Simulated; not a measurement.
Fractional charge and spin in the 6p shell of americium: the spin-up occupation runs from 2 to 3 and the spin-down occupation from 2 to 3; the fullest corner is Am, [Hg] 5f(up 3.5, down 3.5) 7s2 6p(up 3, down 3). Calculated with a radial shooting solver on a logarithmic mesh with Libxc functionals: scalar-relativistic Kohn-Sham, BLYP, spin-polarised, spherical densities, finite nucleus; Fermi nuclear charge, rms radius of each element as measured or else 0.836 A^(1/3) + 0.57 fm. Energy (eV) minus the two flat planes that join the four corners (they meet along the diagonal where the two added fractions sum to one electron); zero is where a piecewise linear energy would lie.

down \ up,2,2.25,2.5,2.75,3
2,0.000,-0.991,-1.312,-0.978,0.000
2.25,-0.991,-1.270,-0.894,0.123,-0.883
2.5,-1.312,-0.894,0.164,-0.802,-1.162
2.75,-0.978,0.123,-0.802,-1.123,-0.859
3,0.000,-0.883,-1.162,-0.859,0.000

Corners above the fullest one (they belong to Am+ and the next ion): (up 3, down 2) 27.122 eV, (up 2, down 3) 27.122 eV, (up 2, down 2) 64.837 eV. With half an added electron in each spin the energy lies 0.164 eV from the planes, and with half an added electron in spin up alone -1.312 eV. The planes are only a guide here: the flat-plane condition holds for ground states with one frontier orbital, while this shell lies below other occupied shells, so the corners above the fullest one are inner-hole states and not the ground states of those ions.

Timing: 15 timed runs behind this needed 0.45 to 0.5 s of wall time each (median 0.47 s), on one thread (processor not recorded).
